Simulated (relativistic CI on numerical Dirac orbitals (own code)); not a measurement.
# Forbidden lines of Cm19+

Calculated at this level of theory: Dirac-Coulomb-Breit CI, KLI orbitals optimised for each configuration, a model potential for QED, unscaled Slater integrals (own radial code, finite nucleus).

Configuration list (outside the closed core [Kr] 4d10 4f14): 5s2.5p6.5d9, 5s2.5p6.5d8.5f, 5s2.5p5.5d10, 5s2.5p6.5d8.6s, 5s2.5p6.5d8.5g, 5s.5p6.5d10, 5s2.5p6.5d8.6p, 5s2.5p5.5d9.5f, 5s2.5p6.5d7.5f.6s, 5s2.5p6.5d7.6s.6p, 5s2.5p6.5d8.6d, 5s2.5p5.5d9.5g, 5s.5p6.5d9.5f, 5s2.5p5.5d9.6s, 5s2.5p6.5d7.6s2, 5s2.5p6.5d6.5f.6s2, 5s2.5p6.5d6.5g.6s2, 5s2.5p6.5d6.6s2.6p. Double excitations out of closed p, d and f shells are left out; levels of such configurations are missing from the list, as are those of other unlisted configurations, and high levels can miss mixing partners.

```tsv
λ vac (Å)	Lower	Upper	Type	A (s⁻¹)	gf	Branching (%)
86.957	5s2.5p6.5d9 2D_5/2 [1]	5s2.5p6.5d8.6s 2S_1/2 [66]	E2	2.59e+05	5.86e-07	2.7
91.105	5s2.5p6.5d9 2D_5/2 [1]	5s2.5p6.5d8.6s 4F_3/2 [41]	E2	1.19e+05	5.90e-07	2.6
95.405	5s2.5p6.5d9 2D_3/2 [2]	5s2.5p6.5d8.6s 2S_1/2 [66]	E2	9.20e+06	2.51e-05	95.9
97.795	5s2.5p6.5d9 2D_5/2 [1]	5s2.5p6.5d8.6s 2P_1/2 [19]	E2	7.51e+06	2.15e-05	56.4
97.929	5s2.5p6.5d9 2D_5/2 [1]	5s2.5p6.5d8.6s 2G_7/2 [18]	E2	6.54e+05	7.52e-06	10.1
98.178	5s2.5p6.5d9 2D_5/2 [1]	5s2.5p6.5d8.6s 2G_9/2 [17]	E2	6.42e+06	9.27e-05	99.9
98.360	5s2.5p6.5d9 2D_5/2 [1]	5s2.5p6.5d8.6s 2P_3/2 [15]	E2	7.49e+06	4.34e-05	66.5
99.309	5s2.5p6.5d9 2D_5/2 [1]	5s2.5p6.5d8.6s 4P_5/2 [12]	E2	5.12e+06	4.54e-05	66.7
99.472	5s2.5p6.5d9 2D_5/2 [1]	5s2.5p6.5d8.6s 4P_3/2 [11]	E2	2.51e+05	1.49e-06	20.2
99.908	5s2.5p6.5d9 2D_3/2 [2]	5s2.5p6.5d8.6s 2F_5/2 [44]	E2	9.96e+06	8.94e-05	98.6
100.42	5s2.5p6.5d9 2D_3/2 [2]	5s2.5p6.5d8.6s 4F_3/2 [41]	E2	4.45e+06	2.69e-05	96.5
101.13	5s2.5p6.5d9 2D_5/2 [1]	5s2.5p6.5d8.6s 4F_5/2 [10]	E2	4.65e+05	4.28e-06	16.2
101.27	5s2.5p6.5d9 2D_5/2 [1]	5s2.5p6.5d8.6s 4F_7/2 [9]	E2	5.46e+06	6.71e-05	97.2
105.65	5s2.5p6.5d9 2D_5/2 [1]	5s2.5p6.5d8.6s 4P_1/2 [7]	E2	4.92e+06	1.65e-05	99.9
108.61	5s2.5p6.5d9 2D_3/2 [2]	5s2.5p6.5d8.6s 2P_1/2 [19]	E2	5.79e+06	2.05e-05	43.5
108.77	5s2.5p6.5d9 2D_3/2 [2]	5s2.5p6.5d8.6s 2G_7/2 [18]	E2	5.81e+06	8.25e-05	89.8
109.31	5s2.5p6.5d9 2D_3/2 [2]	5s2.5p6.5d8.6s 2P_3/2 [15]	E2	3.75e+06	2.69e-05	33.3
109.52	5s2.5p6.5d9 2D_5/2 [1]	5s2.5p6.5d8.6s 2D_3/2 [6]	E2	6.84e+06	4.92e-05	99.5
110.23	5s2.5p6.5d9 2D_5/2 [1]	5s2.5p6.5d8.6s 2D_5/2 [5]	E2	2.84e+06	3.11e-05	100.0
110.48	5s2.5p6.5d9 2D_3/2 [2]	5s2.5p6.5d8.6s 4P_5/2 [12]	E2	2.54e+06	2.79e-05	33.1
110.68	5s2.5p6.5d9 2D_3/2 [2]	5s2.5p6.5d8.6s 4P_3/2 [11]	E2	9.79e+05	7.19e-06	78.8
111.17	5s2.5p6.5d9 2D_5/2 [1]	5s2.5p6.5d8.6s 2F_7/2 [4]	E2	8.40e+06	1.25e-04	99.8
112.74	5s2.5p6.5d9 2D_3/2 [2]	5s2.5p6.5d8.6s 4F_5/2 [10]	E2	2.38e+06	2.73e-05	83.1
112.83	5s2.5p6.5d9 2D_5/2 [1]	5s2.5p6.5d8.6s 4F_9/2 [3]	E2	4.66e+05	8.89e-06	100.0
112.91	5s2.5p6.5d9 2D_3/2 [2]	5s2.5p6.5d8.6s 4F_7/2 [9]	E2	1.38e+05	2.11e-06	2.5
841.17	5s2.5p6.5d8.5f 4I°_15/2 [24]	5s2.5p6.5d8.5f 2K°_15/2 [69]	M1	5.93e+03	1.01e-05	89.1
945.23	5s2.5p6.5d8.5f 4I°_15/2 [24]	5s2.5p6.5d8.5f 2I°_13/2 [58]	M1	1.12e+04	2.11e-05	71.2
982.12	5s2.5p6.5d9 2D_5/2 [1]	5s2.5p6.5d9 2D_3/2 [2]	M1	1.70e+04	9.82e-06	99.8
1001.4	5s2.5p6.5d8.5f 4I°_15/2 [24]	5s2.5p6.5d8.5f 2K°_13/2 [56]	M1	7.60e+03	1.60e-05	59.1
1035.9	5s2.5p6.5d8.5f 4I°_13/2 [21]	5s2.5p6.5d8.5f 4I°_11/2 [50]	M1	1.63e+04	3.15e-05	38.0
```

Terms are leading LS components. Brackets give the number of a level in order of energy, since labels repeat. The list gives strong lines, with weight on those to low levels, among the lowest 200 of 2147 levels, so that lines to higher ones, which can be the strongest, are missing. Levels whose partners in the same complex of configurations lie outside the list can be far off, and so can their lines. Rates are taken at the computed energies, electric ones in the length gauge.

At this charge energies of transitions that change n are usually good to better than 1 %, and those within a shell (Δn = 0) to a few per cent.

From the table, what is the radiative lifetime of 5s2.5p6.5d8.6s 2S_1/2?

The listed rates from this level add up to about 9.46e+06 s⁻¹, 99 % of its decay; with all channels τ = 1.04e-07 s.

LS names give the leading component of a level, which can be under half, so a name can repeat, a term be missing and a line seem to break the LS rules.

The run behind this took 1.6 s (wall time) on one thread of Intel Xeon 6975P-C (Granite Rapids). The host was shared, so the time is rough.
